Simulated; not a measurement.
Cl4+, configuration [Ne] 3s1 3p2 (not the ground configuration).

Method: non-relativistic Kohn-Sham, SCAN, spin-polarised, spherical densities, point nucleus; open shells are filled with parallel spins first; meta-GGA in the generalised Kohn-Sham scheme; computed with a radial shooting solver on a logarithmic mesh with Libxc functionals.

Energy parts (Ry):
part                       energy
total                  -910.13722
kinetic                 909.31299
electron-nucleus      -2105.00812
Hartree                 338.75618
exchange-correlation    -53.19827

Orbitals (lengths in bohr, moments of r in powers of bohr; <r^-3> diverges for s and p1/2; r(90%) holds 90 % of the orbital's charge):
orbital,occ.,eigenvalue (Ry),<r^2>,<1/r>,r(90%),<r^-3>
1s up,1,-207.4276,0.01124,16.55,0.163,-
1s down,1,-207.3491,0.01123,16.55,0.163,-
2s up,1,-23.58059,0.2332,3.313,0.692,-
2s down,1,-23.52990,0.2329,3.306,0.692,-
2p up,3,-19.09211,0.2038,3.215,0.670,102.2
2p down,3,-18.99959,0.2028,3.213,0.669,102.0
3s up,1,-5.69091,2.069,1.024,1.98,-
3p up,2,-4.58825,2.353,0.9437,2.13,12.41

The highest occupied level is 3p up at -62.426 eV. Summed over all electrons, <r^2> = 8.483 bohr^2, which gives a Langevin (diamagnetic) susceptibility term of -6.72 x 10^-6 cm^3/mol. The density falls to 0.001 e/bohr^3 at r = 2.85 bohr. The electron density at the nucleus is 3215 e/bohr^3. Virial ratio -V/T = 2.00091. The spin density at the nucleus is 16.36 e/bohr^3 (1s -0.15, 2s 0.70, 3s 15.82), a Fermi contact field of 858 T.

The calculation behind this took 0.23 s on one thread (processor not recorded).
